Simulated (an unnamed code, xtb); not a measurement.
PBE against PBE0 for C5H10Si (SMILES C#C[Si](C)(C)C), multiplicity 1. Each level is taken at its own relaxed geometries (xtb for GFN2-xTB; the unnamed code for the rest; where no basis is named, def2-TZVP; DFT functionals carry a dispersion term only where D3 is named).

The structure compared is the lowest at PBE0 among those that both levels reach and that pass the checks made (modes over 15 cm⁻¹, clear bonding, no singlet with degenerate open orbitals and, where defined, T1 under 0.022 for singlets or 0.03 for open shells and <S²> within 0.1 of the pure value). Its geometry at PBE0:

```xyz
16

C     -1.2135    -1.0344    -1.0136
Si    -0.0535     0.0234     0.0032
C      0.0306     1.7626    -0.6796
C     -0.5720     0.0394     1.8002
C      1.6317    -0.7138    -0.0996
C      2.7362    -1.1970    -0.1669
H     -2.2302    -0.6327    -0.9815
H     -1.2419    -2.0590    -0.6354
H     -0.8962    -1.0702    -2.0584
H     -0.9518     2.2414    -0.6382
H      0.3621     1.7589    -1.7206
H      0.7304     2.3750    -0.1061
H      0.1209     0.6320     2.4023
H     -1.5710     0.4708     1.9099
H     -0.5932    -0.9728     2.2106
H      3.7113    -1.6236    -0.2264
```
Charge 0, spin multiplicity 1.

```
quantity                                                     GFN2-xTB    PBE   PBE0  PBE − PBE0
-----------------------------------------------------------  --------  -----  -----  ----------
C#CC(C)(C)[SiH3] (Cs) above C#C[Si](C)(C)C (C3v) (kcal/mol)     -15.2   37.0   37.3        -0.3
mean C–C bond (Å)                                               1.202  1.219  1.207      +0.012
mean C–H bond (Å)                                               1.083  1.097  1.090      +0.007
mean C–Si bond (Å)                                              1.895  1.874  1.863      +0.010
highest mode (cm⁻¹)                                              3350   3381   3465         -84
harmonic zero-point energy (kcal/mol)                           81.05  79.18  81.54       -2.36
```

Energy differences are electronic, without zero-point terms. The ab initio and DFT runs are restricted. Only some starts were tried; other isomers or loose complexes may lie lower. Modes are matched by rank, not by symmetry. 

PBE0 is itself an approximate functional, so these are differences between two approximations. Differences are taken before rounding.
Bonds are judged by distance (1.2 times the sum of covalent radii, 1.32 for bridging hydrogen, 1.5 where pieces are held stiffly; atoms across a flat four-ring of two O, N, S or halogen bridges, and doubly bridged s-block atoms, are not joined).
